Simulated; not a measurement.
`BCN[SiH2]C` and `BN[SiH2]C` differ in one atom or group.

PBE0-D4/def2-TZVP geometries, multiplicity 1. Each molecule was computed in one conformer, which needn't be the lowest.

```tsv
property	`BCN[SiH2]C`
LUMO energy (PBE/def2-TZVPP) / eV	-2.44
HOMO–LUMO gap (PBE0/def2-TZVPP) / eV	5.30
HOMO energy (B3LYP/def2-TZVPP) / eV	-6.49
HOMO–LUMO gap (PBE/def2-TZVPP) / eV	2.96
HOMO–LUMO gap (ωB97M-V/def2-TZVPP) / eV	9.54
LUMO energy (ωB97M-V/def2-TZVPP) / eV	0.49
```

**Question.** What does the change do to each property? (Estimate.)

**Answer.** Computed: 
```
                               property  `BN[SiH2]C`  shift
      LUMO energy (PBE/def2-TZVPP) / eV        -1.05   1.39
   HOMO–LUMO gap (PBE0/def2-TZVPP) / eV         8.22   2.92
    HOMO energy (B3LYP/def2-TZVPP) / eV        -8.07  -1.58
    HOMO–LUMO gap (PBE/def2-TZVPP) / eV         5.99   3.03
HOMO–LUMO gap (ωB97M-V/def2-TZVPP) / eV        12.32   2.78
  LUMO energy (ωB97M-V/def2-TZVPP) / eV         1.74   1.25
```

With PBE0 the HOMO falls by 1.58 eV and the LUMO rises by 1.33 eV, so the gap widens by about 2.91 eV. PBE moves the HOMO by -1.64 eV and ωB97M-V by -1.54 eV.

B3LYP here is the variant with VWN-RPA as its local correlation; programs differ in this.

Positive LUMOs are unbound, so they and the gaps depend on the basis.

Wall-clock times of runs on species here (12 to 15 atoms): PBE0-D4/def2-TZVPP single point (2 runs), 3.9 to 5 s each on 2 to 4 threads; PBE0-D4/def2-TZVP vibrational analysis, 3.8 min on 2 threads. The processor was Arm Neoverse V1 (where recorded). Some hosts were shared with other jobs. The program was a development build.
